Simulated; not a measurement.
```yaml
crystal:
  periodic: [false, false, false]
  atoms:
    - {symbol: As, position_ang: [0.813959, -0.054243, 1.895513]}
    - {symbol: As, position_ang: [1.714252, -1.136569, -0.166729]}
    - {symbol: As, position_ang: [0.197996, 1.975978, 0.560964]}
    - {symbol: As, position_ang: [-0.171843, -1.178821, -1.713914]}
    - {symbol: As, position_ang: [1.098150, 0.893567, -1.501300]}
    - {symbol: As, position_ang: [-1.516344, 0.437760, 1.365858]}
    - {symbol: Se, position_ang: [-2.136169, -0.937673, -0.440403]}
basis:
  gaussian: {orbitals: def2-TZVP, initial_orbitals: start.molden}
hamiltonian: {xc: {name: CAM-B3LYP}, dispersion: d4}
scf: {omitted_lower_state_checks: [starts]}
output: {orbitals: {seedname: orbitals}}
```

The file start.molden holds the orbitals of an earlier run on this structure, at another level or in another basis.

```sh
$ dft run in.yaml --threads 4 --pin off --events-out ev --progress --plain --max-ram 4787MiB
```

Does this run fit into the memory that it is given?

No. It has 336 basis functions, and the program plans for 6 GiB where 5 GiB are given.

Cost: the CAM-B3LYP-D4/def2-TZVP single point behind this (7 atoms in its input) lasted 5.5 s of wall time on 4 threads of Arm Neoverse V1. The host was shared with other jobs. The program was a development build.
